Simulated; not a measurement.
**Energy profile**

The step: C₂H₉NSi (CN(C)[SiH3]) + H₂ → C₂H₇N (CNC) + SiH₄; bonds formed: Si1–H9, N2–H8; bonds broken: Si1–N2, H8–H9 (atoms numbered as in the saddle structure below).

Si1  (0.778, 1.194, 0.655)
N2  (-0.020, -0.349, -0.034)
C3  (0.126, -0.520, -1.472)
C4  (-1.356, -0.622, 0.475)
H5  (-0.193, 2.135, -0.037)
H6  (0.539, 1.486, 2.088)
H7  (2.080, 1.589, 0.066)
H8  (0.898, -0.760, 0.644)
H9  (1.732, -0.355, 1.302)
H10  (-0.259, -1.497, -1.775)
H11  (-0.411, 0.258, -2.022)
H12  (1.185, -0.467, -1.734)
H13  (-1.702, -1.596, 0.120)
H14  (-2.068, 0.144, 0.155)
H15  (-1.327, -0.640, 1.567)
(Å)

Electronic energies by CCSD(T) at an estimated basis limit (MP2 extrapolated from triple and quadruple zeta, plus CCSD(T) − MP2 in triple zeta), on PBE0-D4/def2-TZVP structures; C₂H₁₁NSi, singlet; no counterpoise correction. Program: an electronic-structure code. Basis: def2-TZVPP and def2-QZVPP. Cores are frozen in the correlated methods. Extrapolation: Hartree–Fock as exp(−7.88 √X), correlation as X^−2.97.

Question: Give the profile in kcal/mol, counted from the separated reactants. (An estimate is asked for; the value comes from the calculation.)

Answer: By the calculation:
```json
{"point": "separated: C₂H₉NSi (linked as [CH3][N]([CH3])[SiH3]; Si1, N2, C3, C4, H5, H6, H7, H10, H11, H12, H13, H14, H15; singlet) + H₂ (H8, H9; singlet)", "kcal/mol": "0.00"}
{"point": "start structure", "kcal/mol": "-1.17"}
{"point": "saddle", "kcal/mol": "43.51"}
{"point": "end structure", "kcal/mol": "1.63"}
{"point": "separated: SiH₄ (Si1, H5, H6, H7, H9; singlet) + C₂H₇N (linked as [CH3][NH][CH3]; N2, C3, C4, H8, H10, H11, H12, H13, H14, H15; singlet)", "kcal/mol": "5.64"}
```

T1 diagnostic: at most 0.012.

For scale, one of the runs: CCSD(T)/def2-TZVPP, 289 basis functions, launched by `dft run in.yaml --threads 8 --pin off --events-out ev --progress --plain --max-ram 19148MiB`. The run took 2 min on 8 CPU threads of an Arm Neoverse V1 (shared host), with 9 GiB of host memory at its peak.
